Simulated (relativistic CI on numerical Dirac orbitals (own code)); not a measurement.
Electric-dipole lines of Fl⁷⁷⁺

Calculated at this level of theory: Dirac-Coulomb-Breit CI, orbitals from a KLI potential per configuration, model QED (radiative potential, 1s self-energy scaled to tabulated hydrogen-like ionisation energies up to Z = 110 and extrapolated), unscaled Slater integrals (own radial code, finite nucleus).

CI space (outside the closed core [Ar] 3d10): 4s2 4p6 4d, 4s2 4p6 4f, 4s2 4p5 4d2, 4s2 4p5 4d 4f, 4s 4p6 4d2, 4s 4p6 4d 4f, 4s2 4p6 5s, 4s2 4p6 5p, 4p6 4d3, 4p5 4d4, 4p5 4d3 4f, 4s 4p6 4f2, 4s 4p5 4f3, 4p6 4f3. Double excitations out of closed p, d and f shells are left out; levels of such configurations are missing from the list, as are those of other unlisted configurations, and high levels can miss mixing partners.

```
λ vac (Å)                       Lower                        Upper   A (s⁻¹)  log gf  S velocity/length
   8.9404       4s2 4p6 4d 2D_3/2 [1]    4s2 4p5 4d2 2D°_3/2 [110]  8.85e+13    0.63               0.91
   8.9633     4s2 4p6 4f 2F°_7/2 [24]   4s2 4p5 4d 4f 2D_5/2 [157]  5.62e+13    0.61               0.87
   8.9721       4s2 4p6 4d 2D_5/2 [2]    4s2 4p5 4d2 2P°_3/2 [118]  5.72e+13    0.44               0.94
   8.9902       4s2 4p6 4d 2D_3/2 [1]    4s2 4p5 4d2 2P°_1/2 [109]  4.24e+13    0.01               0.95
   8.9913       4s2 4p6 4d 2D_5/2 [2]    4s2 4p5 4d2 2F°_7/2 [117]  5.73e+13    0.74               0.92
   8.9984     4s2 4p6 4f 2F°_7/2 [24]   4s2 4p5 4d 4f 2G_9/2 [156]  5.11e+13    0.79               0.92
   9.0165       4s2 4p6 4d 2D_5/2 [2]    4s2 4p5 4d2 2D°_5/2 [116]  5.79e+13    0.63               0.90
   9.0214     4s2 4p6 4f 2F°_7/2 [24]   4s2 4p5 4d 4f 2F_7/2 [155]  5.10e+13    0.70               0.90
   9.2212       4s2 4p6 4d 2D_3/2 [1]    4s2 4p5 4d2 4G°_5/2 [108]  1.46e+13    0.05               0.91
   9.2354     4s2 4p6 4f 2F°_5/2 [23]   4s2 4p5 4d 4f 2G_7/2 [141]  3.34e+13    0.53               0.93
   9.6503  4s2 4p5 4d 4f 2I_11/2 [35]   4s 4p6 4d 4f 4H°_9/2 [176]  3.92e+13    0.74               0.96
   9.6520  4s2 4p5 4d 4f 4I_13/2 [52]  4s 4p6 4d 4f 4H°_11/2 [193]  3.86e+13    0.81               0.95
   9.6529     4s2 4p5 4d2 4F°_5/2 [5]      4s 4p6 4d2 4F_5/2 [120]  1.84e+13    0.19               0.94
   9.6552   4s2 4p5 4d2 2H°_11/2 [13]      4s 4p6 4d2 2G_9/2 [131]  3.78e+13    0.72               1.01
   9.6621     4s2 4p5 4d2 2G°_7/2 [6]      4s 4p6 4d2 4F_5/2 [120]  4.30e+13    0.56               0.99
   9.6682     4s2 4p5 4d2 4D°_3/2 [3]      4s 4p6 4d2 4F_3/2 [119]  2.61e+13    0.16               0.93
   9.6711   4s2 4p5 4d 4f 2H_9/2 [44]   4s 4p6 4d 4f 4G°_7/2 [186]  4.04e+13    0.66               0.96
   9.6852  4s2 4p5 4d 4f 2H_11/2 [50]   4s 4p6 4d 4f 4G°_9/2 [189]  3.59e+13    0.70               0.95
   9.6920     4s2 4p5 4d2 4G°_9/2 [9]      4s 4p6 4d2 4F_7/2 [128]  3.74e+13    0.63               1.00
   9.6929     4s2 4p5 4d2 2P°_3/2 [7]      4s 4p6 4d2 4P_1/2 [121]  6.20e+13    0.24               0.96
   9.6939    4s2 4p5 4d2 4F°_7/2 [10]      4s 4p6 4d2 4F_5/2 [129]  2.84e+13    0.38               0.98
   9.6954   4s2 4p5 4d2 4G°_11/2 [25]      4s 4p6 4d2 4F_9/2 [147]  3.70e+13    0.72               1.01
   9.7068     4s2 4p5 4d2 4D°_1/2 [4]      4s 4p6 4d2 4F_3/2 [119]  1.76e+13    0.00               0.92
   9.7169    4s2 4p5 4d2 2F°_7/2 [28]      4s 4p6 4d2 2D_5/2 [151]  3.98e+13    0.53               1.00
   9.7235     4s2 4p5 4d2 4F°_5/2 [5]      4s 4p6 4d2 4F_3/2 [119]  2.29e+13    0.11               0.97
   9.7684    4s2 4p5 4d2 2G°_9/2 [19]      4s 4p6 4d2 2G_9/2 [131]  1.88e+13    0.43               0.96
   21.654       4s2 4p6 4d 2D_3/2 [1]      4s2 4p6 4f 2F°_5/2 [23]  9.47e+12    0.60               0.88
   22.244     4s2 4p5 4d2 4F°_5/2 [5]    4s2 4p5 4d 4f 4G_7/2 [45]  3.22e+12    0.28               0.94
   22.245     4s2 4p5 4d2 4D°_3/2 [3]    4s2 4p5 4d 4f 4F_5/2 [43]  2.60e+12    0.06               0.90
   22.392     4s2 4p5 4d2 2G°_7/2 [6]    4s2 4p5 4d 4f 2H_9/2 [44]  4.05e+12    0.48               0.99
   22.591    4s2 4p5 4d2 2G°_9/2 [19]   4s2 4p5 4d 4f 2H_11/2 [80]  3.10e+12    0.45               0.91
   22.678   4s2 4p5 4d2 2H°_11/2 [13]   4s2 4p5 4d 4f 2I_13/2 [73]  3.19e+12    0.54               0.96
   22.687     4s2 4p5 4d2 4G°_9/2 [9]   4s2 4p5 4d 4f 4H_11/2 [68]  2.07e+12    0.28               0.98
   22.737     4s2 4p6 4f 2F°_7/2 [24]   4s2 4p5 4d 4f 2D_5/2 [107]  6.54e+12    0.48               0.69
   22.822       4s2 4p6 4d 2D_5/2 [2]     4s2 4p5 4d2 2D°_5/2 [33]  8.29e+12    0.59               0.78
   22.830       4s2 4p6 4d 2D_3/2 [1]     4s2 4p5 4d2 2P°_1/2 [22]  6.93e+12    0.03               0.84
   22.848     4s2 4p6 4f 2F°_7/2 [24]   4s2 4p5 4d 4f 2F_7/2 [106]  6.01e+12    0.58               0.78
   22.983       4s2 4p6 4d 2D_5/2 [2]     4s2 4p5 4d2 2P°_3/2 [32]  6.16e+12    0.29               0.85
   23.072     4s2 4p6 4f 2F°_7/2 [24]   4s2 4p5 4d 4f 2G_9/2 [105]  4.21e+12    0.53               0.80
   23.191       4s2 4p6 4d 2D_3/2 [1]     4s2 4p5 4d2 2D°_3/2 [21]  6.15e+12    0.30               0.78
   23.725       4s2 4p6 4d 2D_5/2 [2]     4s2 4p5 4d2 2F°_7/2 [31]  3.59e+12    0.38               0.82
   24.139     4s2 4p6 4f 2F°_5/2 [23]    4s2 4p5 4d 4f 2G_7/2 [86]  7.93e+12    0.74               0.90
   28.239    4s2 4p5 4d2 4F°_9/2 [27]   4s2 4p5 4d 4f 4G_11/2 [99]  2.31e+12    0.52               0.91
   28.319   4s2 4p5 4d2 4G°_11/2 [25]   4s2 4p5 4d 4f 4H_13/2 [94]  2.24e+12    0.58               0.98
   29.193     4s2 4p5 4d2 4G°_9/2 [9]   4s2 4p5 4d 4f 2H_11/2 [50]  9.91e+11    0.18               1.01
```

Terms are leading LS components. Brackets give the number of a level in order of energy, since labels repeat. The list gives strong lines, with weight on those to low levels, among the lowest 200 of 2140 levels, so that lines to higher ones, which can be the strongest, are missing. Levels whose partners in the same complex of configurations lie outside the list can be far off, and so can their lines. Rates are taken at the computed energies, electric ones in the length gauge. A velocity-to-length ratio far from 1 marks an uncertain rate.

At this charge energies of transitions that change n are usually good to better than 1 %, and those within a shell (Δn = 0) to a few per cent.

LS names give the leading component of a level, which can be under half, so a name can repeat, a term be missing and a line seem to break the LS rules.

The calculation behind this took 1.7 s of wall time on one thread of Intel Xeon Platinum 8375C (Ice Lake). The host was shared with other jobs.
